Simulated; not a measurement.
Results of a calculation; reference values are marked as such.
Tb V, configuration [Kr] 4d10 4f7 5s1 5p6 6p1 (not the ground configuration). Code: a radial shooting solver on a logarithmic mesh with Libxc functionals. Model: Dirac Kohn-Sham, PBE, spin-unpolarised, spherical densities, point nucleus; open shells fill j = l - 1/2 first.

Unscreened Slater integrals over Kohn-Sham orbitals (eV). Large and small components are both included. Empty in this configuration: 5d3/2.

\begin{tabular}{lr}
integral & value \\ \hline
F0(6p1/2,6p1/2) & 7.9489 \\
F0(6p1/2,4f7/2) & 10.428 \\
G4(6p1/2,4f7/2) & 0.44032 \\
F0(6p1/2,4f5/2) & 10.436 \\
G2(6p1/2,4f5/2) & 0.46930 \\
F0(6p1/2,5p3/2) & 9.7480 \\
G2(6p1/2,5p3/2) & 0.80817 \\
F0(6p1/2,5d3/2) & 9.3574 \\
G1(6p1/2,5d3/2) & 1.6648 \\
F0(4f7/2,4f7/2) & 32.443 \\
F2(4f7/2,4f7/2) & 15.567 \\
F4(4f7/2,4f7/2) & 9.7942 \\
F6(4f7/2,4f7/2) & 7.0537 \\
F0(4f7/2,4f5/2) & 32.606 \\
F2(4f7/2,4f5/2) & 15.646 \\
F4(4f7/2,4f5/2) & 9.8445 \\
G2(4f7/2,4f5/2) & 15.608 \\
G4(4f7/2,4f5/2) & 9.8218 \\
G6(4f7/2,4f5/2) & 7.0740 \\
F0(4f7/2,5p3/2) & 20.391 \\
F2(4f7/2,5p3/2) & 7.0228 \\
G2(4f7/2,5p3/2) & 3.3635 \\
G4(4f7/2,5p3/2) & 2.6843 \\
F0(4f7/2,5d3/2) & 16.744 \\
F2(4f7/2,5d3/2) & 4.6871 \\
G3(4f7/2,5d3/2) & 1.7850 \\
G5(4f7/2,5d3/2) & 1.3881 \\
F0(4f5/2,4f5/2) & 32.772 \\
F2(4f5/2,4f5/2) & 15.728 \\
F4(4f5/2,4f5/2) & 9.8966 \\
F0(4f5/2,5p3/2) & 20.429 \\
F2(4f5/2,5p3/2) & 6.9765 \\
G2(4f5/2,5p3/2) & 3.2981 \\
G4(4f5/2,5p3/2) & 2.6399 \\
F0(4f5/2,5d3/2) & 16.766 \\
F2(4f5/2,5d3/2) & 4.6465 \\
G1(4f5/2,5d3/2) & 2.0278 \\
G3(4f5/2,5d3/2) & 1.7520 \\
F0(5p3/2,5p3/2) & 16.969 \\
F2(5p3/2,5p3/2) & 9.2279 \\
F0(5p3/2,5d3/2) & 14.801 \\
F2(5p3/2,5d3/2) & 7.6047 \\
G1(5p3/2,5d3/2) & 9.2702 \\
G3(5p3/2,5d3/2) & 5.7989 \\
F0(5d3/2,5d3/2) & 13.374 \\
F2(5d3/2,5d3/2) & 7.1434 \\
\end{tabular}

Run time: the calculation behind this needed 0.27 s of wall time on one thread (processor not recorded).
